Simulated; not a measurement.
Reaction (ligand exchange at the Si–O bond): `O[Si](O)(O)O[SiH2]F` + `OC[SeH]` → `F[SiH2]OC[SeH]` + `O[Si](O)(O)O`

Isolated molecules relaxed with PBE0-D4/def2-TZVP; ΔE leaves out vibrations. CBS: MP2 limit from def2 TZ/QZ plus the TZ coupled-cluster correction, frozen cores. This one scheme is used for every species. Functionals use def2-TZVPP. For Se outer-core shells are correlated without core-valence functions, which leaves a few kJ/mol of doubt a bond. Scalar relativity is left out up to krypton. One conformer a species, not always the lowest.

| species | ωB97M-V energy (Eh) |
| --- | --- |
| `O[Si](O)(O)O[SiH2]F` | -983.13973 |
| `OC[SeH]` | -2517.14013 |
| `F[SiH2]OC[SeH]` | -2907.20050 |
| `O[Si](O)(O)O` | -593.07317 |

Question: Work out ΔE.

Answer: ΔE = (-2907.20050) + (-593.07317) − (-983.13973) − (-2517.14013) = 0.00619 Eh = +3.9 kcal/mol. CCSD(T)/CBS gives +4.0 kcal/mol.

Largest T1 diagnostic among the species: 0.012.

Leaving LDA and LC-ωPBE aside and taking each functional with its dispersion term where it has one, the values, not all of them listed here, spread over 1.4 kcal/mol, from revPBE-D4 to BHLYP-D4. LDA lies −1.3 kcal/mol from PBE without D4. In def2-TZVPP, CCSD(T) changes the Hartree–Fock value by −2.4 kcal/mol (the triples alone add −0.4 kcal/mol) and MP2 changes it by −2.9 kcal/mol.

Wall times of runs on species here (7 to 12 atoms): revPBE-D4/def2-TZVPP single point (4 runs), 1.4 to 14 s each on 2 to 4 threads, plus one NVIDIA H100 GPU for one of the runs; PBE0-D4/def2-TZVP vibrational analysis (3 runs), 61 s to 4.1 min each on 2 to 4 threads. They ran on Arm Neoverse V2 or Intel Xeon Platinum 8488C (where recorded). Some hosts and some GPUs were shared, and the program was a development build.
